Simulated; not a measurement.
Start from `C[SiH](S)[GaH2]` and change one atom or group to get `C[SiH](N)[GaH2]`.

PBE0-D4/def2-TZVP geometries, multiplicity 1. Each molecule was computed in one conformer, which needn't be the lowest. `C[SiH](S)[GaH2]` holds a close contact that its SMILES doesn't draw: Ga···S 2.78 Å.

Scalar relativity is left out up to krypton.

```
                                                                                  property  `C[SiH](S)[GaH2]`
ideal-gas entropy at 298 K and 1 bar (rigid rotor, harmonic PBE0-D4/def2-TZVP) / J/(mol·K)                375
                                                        LUMO energy (PBE0/def2-TZVPP) / eV              -0.89
                                                      HOMO–LUMO gap (PBE0/def2-TZVPP) / eV               5.81
                                          size of the dipole moment (B3LYP/def2-TZVPP) / D               2.26
                                                       LUMO energy (B3LYP/def2-TZVPP) / eV              -1.12
                                                       HOMO–LUMO gap (PBE/def2-TZVPP) / eV               4.05
```

(1) What does the change do to each property? (Estimate.)

Results:

(1) The calculation gave: 
```
                                                                                  property  `C[SiH](N)[GaH2]`  shift
ideal-gas entropy at 298 K and 1 bar (rigid rotor, harmonic PBE0-D4/def2-TZVP) / J/(mol·K)                375      0
                                                        LUMO energy (PBE0/def2-TZVPP) / eV              -1.87  -0.98
                                                      HOMO–LUMO gap (PBE0/def2-TZVPP) / eV               5.05  -0.76
                                          size of the dipole moment (B3LYP/def2-TZVPP) / D               1.42  -0.84
                                                       LUMO energy (B3LYP/def2-TZVPP) / eV              -2.13  -1.01
                                                       HOMO–LUMO gap (PBE/def2-TZVPP) / eV               3.05  -1.00
```

With PBE0 the HOMO falls by 0.20 eV and the LUMO falls by 0.98 eV, so the gap narrows by about 0.78 eV. PBE moves the HOMO by -0.01 eV and ωB97M-V by -0.33 eV. The zero-point energy changes by 40.8 kJ/mol with +3 modes. Dipoles are sizes alone; their direction can turn.

Positive LUMOs are unbound, so they and the gaps depend on the basis.

B3LYP here is the variant with VWN-RPA as its local correlation; programs differ in this.

Wall times of runs on species here (11 to 12 atoms): PBE0-D4/def2-TZVPP single point (2 runs), 3.6 to 4.2 s each; B97M-V/def2-TZVPP single point (2 runs), 9 to 11 s each; wB97M-V/def2-TZVPP single point (2 runs), 13 to 16 s each; PBE0-D4/def2-TZVP relaxation (2 runs), 64 s to 1.8 min each; PBE0-D4/def2-TZVP vibrational analysis (2 runs), 2.4 to 2.8 min each. They ran on 4 threads of Arm Neoverse V1 or Arm Neoverse V2. The hosts were shared with other jobs. The program was a development build.
